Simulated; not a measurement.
`CB[Te][AlH2]` + `[CH3][AlH][SiH2]C` → `CB[Te]C` + `C[SiH2][AlH][AlH2]`  (redistribution)

Computed with an electronic-structure code on PBE0-D4/def2-TZVP structures; ΔE is electronic, products minus reactants. CCSD(T)/CBS is the MP2 limit (def2-TZVPP, def2-QZVPP) plus CCSD(T) − MP2 in def2-TZVPP, frozen cores. def2 core potentials past Kr. For Te outer-core shells are correlated without core-valence functions, which leaves a few kJ/mol of doubt a bond. One conformer a species, not always the lowest.

```json
{"species": "`CB[Te][AlH2]`", "CCSD(T)/CBS(def2) energy (Eh)": "-576.23333"}
{"species": "`[CH3][AlH][SiH2]C`", "CCSD(T)/CBS(def2) energy (Eh)": "-612.61439"}
{"species": "`CB[Te]C`", "CCSD(T)/CBS(def2) energy (Eh)": "-372.85722"}
{"species": "`C[SiH2][AlH][AlH2]`", "CCSD(T)/CBS(def2) energy (Eh)": "-815.93865"}
```

Q: Work out ΔE.

A: ΔE = (-372.85722) + (-815.93865) − (-576.23333) − (-612.61439) = 0.05185 Eh = +1.41 eV.

Largest T1 diagnostic among the species: 0.013.

From PBE to PBE0 (25 % exact exchange), in def2-TZVPP and without D4, ΔE moves by +0.08 eV.

Wall times of runs on species here (10 to 13 atoms): PBE0-D4/def2-TZVPP single point (4 runs), 1.9 to 3.3 s each; PBE0-D4/def2-TZVP vibrational analysis (3 runs), 88 s to 2.7 min each. They ran on 4 threads of Arm Neoverse V1 or Intel Xeon Platinum 8581C (where recorded). Some hosts were shared, so the times are rough. The program was a development build.
